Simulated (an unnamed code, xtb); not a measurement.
One start relaxed at several levels (xtb for GFN2-xTB, else the unnamed code in def2-TZVP; the unnamed code runs restricted): C2H9ClSi2 (intended: SMILES [SiH3]CC[SiH2]Cl), force-field geometry of the drawing.

```xyz
14

Si     0.5011    -1.5840     1.5453
C      0.5015    -0.5648    -0.0259
C     -0.5688     0.5226     0.0369
Si    -0.5815     1.5387    -1.5377
Cl     1.2379     2.5558    -1.7436
H     -0.8135    -2.2204     1.7161
H      0.7776    -0.7106     2.6954
H      1.5401    -2.6203     1.4547
H      1.5067    -0.1076    -0.1442
H      0.3074    -1.2436    -0.8837
H     -0.3735     1.2039     0.8924
H     -1.5722     0.0624     0.1612
H     -1.6780     2.5160    -1.4741
H     -0.7848     0.6520    -2.6929
```
Charge 0, spin multiplicity 1.

Bonds are judged by distance (1.2 times the sum of covalent radii, 1.32 for bridging hydrogen, 1.5 where pieces are held stiffly; atoms across a flat four-ring of two O, N, S or halogen bridges, and doubly bridged s-block atoms, are not joined).

| level | first stationary point | lowering from it (kcal/mol) | final structure | point group | Cl–Si bonds (Å) | C–C bonds (Å) | C–Si bonds (Å) | lowest mode (cm⁻¹) | rough cost (core-s, shared machine) |
|---|---|---|---|---|---|---|---|---|---|
| GFN2-xTB | minimum | 0.0 | same bonds | C1 | 2.019 | 1.532 | 1.902 to 1.903 | 54 | - |
| PBE | minimum | 0.0 | same bonds | C1 | 2.079 | 1.542 | 1.881 to 1.892 | 53 | 500 |
| B3LYP (VWN5) | minimum | 0.0 | same bonds | C1 | 2.078 | 1.543 | 1.875 to 1.888 | 54 | 800 |

GFN2-xTB: Another start of this set ends 0.24 kcal/mol lower at this level (same bonds; that end against this one: another conformation, C–C–Si–Cl torsions 180° against 59°; Cs).
